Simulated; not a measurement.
An input meant for ZrMeCl3 (CH3Cl3Zr) (charge 0, triplet).

```yaml
crystal:
  periodic: [false, false, false]
  atoms:
    - {symbol: Zr, position_ang: [-0.000941, 0.002807, -1.011843]}
    - {symbol: C, position_ang: [0.001086, -0.003272, 1.171640]}
    - {symbol: H, position_ang: [-1.039555, 0.037907, 1.563921]}
    - {symbol: H, position_ang: [0.558447, 0.876195, 1.564605]}
    - {symbol: H, position_ang: [0.485453, -0.926855, 1.560128]}
    - {symbol: Cl, position_ang: [2.263757, -0.024840, -1.617923]}
    - {symbol: Cl, position_ang: [-1.108756, 1.980629, -1.610166]}
    - {symbol: Cl, position_ang: [-1.159481, -1.942572, -1.620362]}
basis:
  gaussian: {orbitals: def2-mTZVPP}
magnetization: {spin_polarized: true, initial_magnetization: 2}
hamiltonian: {xc: {name: B3LYP-D3}}
scf: {omitted_lower_state_checks: [starts]}
output: {forces: true}
```

```sh
$ dft run in.yaml --threads 4 --pin off --events-out ev --progress --plain --max-ram 3916MiB
```

Q: Predict how the program answers.

A: The input was rejected before any iteration. The method's name isn't one that the program takes here.
```
Error: YAML parse error: error: line 15 column 19: hamiltonian.xc: no functional is named "B3LYP-D3"; the names, which are not case-sensitive, are SVWN5, SPW92, PBE, PBE0, PBEsol, revPBE, revPBE0, RPBE, rPW86-PBE, HSE06, wPBEh, LC-wPBE, HISS, HF, BLYP, B3LYP, B3LYP5, BHLYP, CAM-B3LYP, r2SCAN, r2SCANh, r2SCAN0, r2SCAN50, B97, wB97, wB97X, wB97X-V, B97M-V, wB97M-V, B2PLYP, B2GP-PLYP, PBE0-DH, PBE-QIDH
  --> <input>:15:19
   |
13 |   gaussian: {orbitals: def2-mTZVPP}
14 | magnetization: {spin_polarized: true, initial_magnetization: 2}
15 | hamiltonian: {xc: {name: B3LYP-D3}}
   |                   ^ hamiltonian.xc: no functional is named "B3LYP-D3"; the names, which are not case-sensitive, are SVWN5, SPW92, PBE, PBE0, PBEsol, revPBE, revPBE0, RPBE, rPW86-PBE, HSE06, wPBEh, LC-wPBE, HISS, HF, BLYP, B3LYP, B3LYP5, BHLYP, CAM-B3LYP, r2SCAN, r2SCANh, r2SCAN0, r2SCAN50, B97, wB97, wB97X, wB97X-V, B97M-V, wB97M-V, B2PLYP, B2GP-PLYP, PBE0-DH, PBE-QIDH
16 | scf: {omitted_lower_state_checks: [starts]}
17 | output: {forces: true}
   |
```

The run behind this (8 atoms in its input) lasted 0.05 s of wall time on 4 threads of Arm Neoverse V1. The host was shared with other jobs. The program was a development build.
